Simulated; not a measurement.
Reaction (redistribution): `[SiH3][SiH]1CC1` + `BBBr` → `Br[SiH]1CC1` + `BB[SiH3]`

Isolated molecules relaxed with PBE0-D4/def2-TZVP; ΔE leaves out vibrations. CBS: MP2 limit from def2 TZ/QZ plus the TZ coupled-cluster correction, frozen cores. DFT in def2-TZVPP. B3LYP here is the variant with VWN-RPA as its local correlation; programs differ in this. For Br outer-core shells are correlated without core-valence functions, which leaves a few kJ/mol of doubt a bond. Scalar relativity is left out up to krypton.

| level | ΔE (kcal/mol) | difference from CCSD(T)/CBS |
| --- | --- | --- |
| PBE-D4 | 2.5 | 0.0 |
| r2SCAN-D4 | 1.3 | -1.2 |
| PBE0-D4 | 2.2 | -0.3 |
| B3LYP-D4 | 1.7 | -0.8 |
| ωB97X-V | 1.4 | -1.1 |
| ωB97M-V | 0.7 | -1.8 |
| B2PLYP | 2.3 | -0.2 |
| PBE | 2.3 | -0.2 |
| r2SCAN | 1.2 | -1.3 |
| PBE0 | 2.1 | -0.4 |
| B3LYP | 1.5 | -1.0 |
| HF/def2-TZVPP | 0.7 | -1.8 |
| MP2/def2-TZVPP | 3.6 | 1.1 |
| SCS-MP2/def2-TZVPP | 3.2 | 0.7 |
| CCSD/def2-TZVPP | 2.8 | 0.3 |
| CCSD(T)/def2-TZVPP | 3.5 | 1.0 |
| HF/def2-QZVPP | 0.5 | -2.0 |
| MP2/def2-QZVPP | 2.9 | 0.4 |
| SCS-MP2/def2-QZVPP | 2.6 | 0.1 |
| HF/CBS(def2) | 0.5 | -2.0 |
| MP2/CBS(def2) | 2.5 | 0.0 |
| CCSD/CBS(def2) | 1.8 | -0.7 |
| CCSD(T)/CBS | 2.5 | 0 |

Largest T1 diagnostic among the species: 0.015.

In def2-TZVPP, CCSD(T) changes the Hartree–Fock value by +2.8 kcal/mol (the triples alone add +0.7 kcal/mol) and MP2 changes it by +2.8 kcal/mol.

CCSD(T)/CBS has its own doubt, a few kJ/mol and more with outer-core shells, so smaller differences from it don't rank the levels.

Wall-clock times of runs on species here (6 to 12 atoms): PBE-D4/def2-TZVPP single point (4 runs), 1.4 to 4.5 s each; r2SCAN-D4/def2-TZVPP single point (4 runs), 2 to 8 s each; MP2/def2-QZVPP single point (4 runs), 9.5 to 34 s each; CCSD(T)/def2-TZVPP single point (4 runs), 16 s to 2.5 min each. They ran on 2 to 4 threads of various Arm Neoverse and Intel Xeon processors. The hosts were shared with other jobs. The program was a development build.
